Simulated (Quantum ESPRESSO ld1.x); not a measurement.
Task: The aim is neutral francium in [Rn] 7s1. What will ld1.x (Quantum ESPRESSO 7.5) do with this input?

```
 &input
    zed=87.0,
    iswitch=1,
    rel=1,
    lsd=1,
    dft='SLA-VWN',
    config='[Rn] 7s1',
    rmax=4.0,
    prefix='ld1',
    max_out_wfc=37,
    file_charge='ld1.rho',
 /
```

Result: Not converged. The mesh cuts the orbital tails; the cycle ends with warnings and the numbers are not to be used.

Output (excerpt):

```
     Program LD1 v.7.5 starts

     Message from routine scf:
     warning: at least one error in KS equations
     --------------------------- All-electron run ----------------------------

     scalar relativistic calculation

     atomic number is 87.00
     dft =SLA-VWN   lsd =1 sic =0 latt =0  beta=0.20 tr2=1.0E-14
     Exchange-correlation= SLA-VWN
                           (   1   2   0   0   0   0   0)
     mesh =1733 r(mesh) =   4.01522 a.u. xmin = -8.00 dx = 0.00800
     1 Ry =  13.60569312 eV, c = 137.03599908

     n l     nl                  e(Ry)          e(Ha)          e(eV)
     1 0     1S 1( 1.00)     -7448.8699     -3724.4349   -101347.0373
     2 0     2S 1( 1.00)     -1363.0034      -681.5017    -18544.6054
     2 1     2P 1( 3.00)     -1152.1368      -576.0684    -15675.6197
     3 0     3S 1( 1.00)      -336.4029      -168.2014     -4576.9940
     3 1     3P 1( 3.00)      -277.0097      -138.5049     -3768.9095
     4 0     4S 1( 1.00)       -81.5450       -40.7725     -1109.4763
     4 1     4P 1( 3.00)       -62.1102       -31.0551      -845.0530
     3 2     3D 1( 5.00)      -221.0706      -110.5353     -3007.8192
     5 0     5S 1( 1.00)       -16.6024        -8.3012      -225.8865
     5 1     5P 1( 3.00)       -10.8436        -5.4218      -147.5343
     4 2     4D 1( 5.00)       -41.0919       -20.5460      -559.0844
     6 0     6S 1( 1.00)        -2.4142        -1.2071       -32.8474
     5 2     5D 1( 5.00)        -4.5346        -2.2673       -61.6958
     4 3     4F 1( 7.00)       -18.2591        -9.1296      -248.4279
     6 1     6P 1( 3.00)        -1.2161        -0.6081       -16.5461
     7 0     7S 1( 1.00)         0.0000         0.0000         0.0000
     1 0     1S 2( 1.00)     -7448.8699     -3724.4349   -101347.0373
     2 0     2S 2( 1.00)     -1363.0034      -681.5017    -18544.6054
     2 1     2P 2( 3.00)     -1152.1368      -576.0684    -15675.6197
     3 0     3S 2( 1.00)      -336.4029      -168.2014     -4576.9940
     3 1     3P 2( 3.00)      -277.0097      -138.5049     -3768.9095
     4 0     4S 2( 1.00)       -81.5450       -40.7725     -1109.4763
     4 1     4P 2( 3.00)       -62.1102       -31.0551      -845.0530
     3 2     3D 2( 5.00)      -221.0706      -110.5353     -3007.8192
     5 0     5S 2( 1.00)       -16.6024        -8.3012      -225.8865
     5 1     5P 2( 3.00)       -10.8436        -5.4218      -147.5343
     4 2     4D 2( 5.00)       -41.0919       -20.5460      -559.0844
     6 0     6S 2( 1.00)        -2.4142        -1.2071       -32.8474
     5 2     5D 2( 5.00)        -4.5346        -2.2673       -61.6958
     4 3     4F 2( 7.00)       -18.2591        -9.1296      -248.4279
     6 1     6P 2( 3.00)        -1.2161        -0.6081       -16.5461
     7 0     7S 2( 0.00)         0.0000         0.0000         0.0000

     final scf error:  8.1E-15 reached in  31 iterations

     Etot =  -48491.867689 Ry,  -24245.933844 Ha, -659765.470735 eV
     Total magnetization:    1.00 Bohr mag.

     Ekin =   55862.618552 Ry,   27931.309276 Ha,  760049.645061 eV
     Encl = -121847.694421 Ry,  -60923.847211 Ha,-1657822.338038 eV
     Eh   =   18324.123467 Ry,    9162.061733 Ha,  249312.400636 eV
     Exc  =    -830.915286 Ry,    -415.457643 Ha,  -11305.178394 eV
```

Run on one thread of a shared host, so times are rough (Intel(R) Xeon(R) Processor @ 2.60GHz): 0.88 s of CPU time, 0.91 s wall, 31 iterations on 1733 mesh points.
